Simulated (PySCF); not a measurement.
# Two-component Hartree-Fock for Fr (francium, neutral)

Start: [Rn] 7s1; 7s1/2 filled at m_j = +1/2. Calculated with PySCF 2.14 in dyall-v2z: generalised Hartree-Fock with the X2C-1e Hamiltonian and a Gaussian nucleus; one run each with spin-orbit coupling (SO) switched off, then screened by Boettger's factors.

```csv
spinor shell,electrons,"ε, spin-free (eV)","ε, screened SO (eV)",weight of nominal j (screened SO),"rms radius, screened SO (bohr)"
1s1/2,2,-101739.3,-101683.6,1.000,0.0166
2s1/2,2,-18782.5,-18764.7,1.000,0.0672
2p1/2,2,-15911.0,-18036.7,1.000,0.0565
2p3/2,4,-15911.0,-15122.9,1.000,0.0655
3s1/2,2,-4713.1,-4707.2,1.000,0.171
3p1/2,2,-3892.5,-4377.9,1.000,0.163
3d3/2,4,-3099.7,-3181.1,1.000,0.158
3d5/2,6,-3099.7,-3041.4,1.000,0.162
4s1/2,2,-1183.6,-1181.6,1.000,0.372
4p1/2,2,-910.63,-1034.7,1.000,0.373
4p3/2,4,-910.63,-862.84,1.000,0.409
4d3/2,4,-606.52,-625.32,1.000,0.412
4d5/2,6,-606.52,-592.51,1.000,0.423
4f5/2,6,-275.92,-279.45,1.000,0.428
4f7/2,8,-275.92,-271.53,1.000,0.433
5s1/2,2,-250.67,-250.05,1.000,0.800
5p1/2,2,-167.28,-193.72,1.000,0.843
5p3/2,4,-167.28,-156.89,1.000,0.926
5d3/2,4,-69.317,-72.259,1.000,1.08
5d5/2,6,-69.317,-66.847,1.000,1.12
6s1/2,2,-36.835,-36.740,1.000,1.91
6p1/2,2,-16.867,-20.690,1.000,2.20
6p3/2,4,-16.867,-15.407,1.000,2.50
7s1/2,1,-3.618,-3.631,1.000,6.28
```

(1) Where does 3p3/2 lie, and what is the 3p spin-orbit splitting (screened SO)?

```tsv
quantity	spin-free	screened SO
E (hartree)	-24238.28695	-24295.60082
M_J	1/2	1/2
⟨J²⟩	0.751	0.751
⟨L²⟩	0.000	0.340
⟨S²⟩	0.751	1.093
```

Breit and QED terms are absent; they matter most for the inner s and p1/2 levels.

Densities and radii are taken from the X2C orbitals without a picture-change correction, which distorts them close to the nucleus.

Without spin-orbit coupling the j labels of p, d and f shells carry no meaning; the spin-free column gives the mean over the occupied spinors of each nl shell.

## Answers

(1) At -3708.1 eV, 669.83 eV above 3p1/2.

Of two timed runs behind this, the shorter took 36 s of wall time and the longer 50 s, on 4 threads of Arm Neoverse V1. The hosts were shared with other jobs, which can slow a run. Work shared with other runs, such as the integrals, isn't counted.
